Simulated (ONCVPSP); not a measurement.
**Transferability test, ONCV potential for Pu**

* Element: Pu (Z = 94)
* Generator: ONCVPSP 4.0.1
* Type: optimised norm-conserving Vanderbilt (ONCV)
* Functional: PBE
* Relativity: scalar-relativistic
* Frozen core: [Xe] 4f14 5d10
* Valence charge: 16
* Reference configuration: 5f6 6s2 6p6 6d0.5 7s1.5
* Partial waves: 6s+7s: rc 2.75 bohr, ncon 3, nbas 6, qcut 4.4 1/bohr, 2 projectors; 6p: rc 2.90 bohr, ncon 4, nbas 8, qcut 4.8 1/bohr, 3 projectors, debl 2.1 Ha; 6d: rc 4.00 bohr, ncon 3, nbas 8, qcut 4.4 1/bohr, 2 projectors, debl 1.2 Ha; 5f: rc 1.60 bohr, ncon 4, nbas 8, qcut 12.4 1/bohr, 3 projectors, debl 2.5 Ha
* Local potential: polynomial inside 1.10 bohr (lpopt 5, dvloc0 0 Ha)
* Core correction: Teter function, fcfact 4.25, rcfact 1.55

Energies are relative to the spin-unpolarised reference configuration 5f6 6s2 6p6 6d0.5 7s1.5; without spin polarisation the order of configurations can differ from experiment. Not all tests gave a result: 1 of 4 tests not solved or not reliable.

| valence configuration | charge | ΔE all-electron (eV) | error AE − PS (meV) |
| --- | --- | --- | --- |
| 5f6 6s2 6p6 6d0 7s2 | 0 | -1.273 | +0.3 |
| 5f6 6s2 6p6 6d0 7s1 | +1 | 5.056 | -3.1 |
| 5f6 6s2 6p5 6d0 7s2 | +1 | 25.608 | -96 |

Note: ghosts flagged at negative energy: s at -205.0 eV; GHOST(+) flagged for p at 13.3 eV, d at 89.1 eV. A true bound ghost makes a file unfit for plane-wave use.

The ONCVPSP run behind this took 8.1 s of wall time on one thread (processor not recorded).
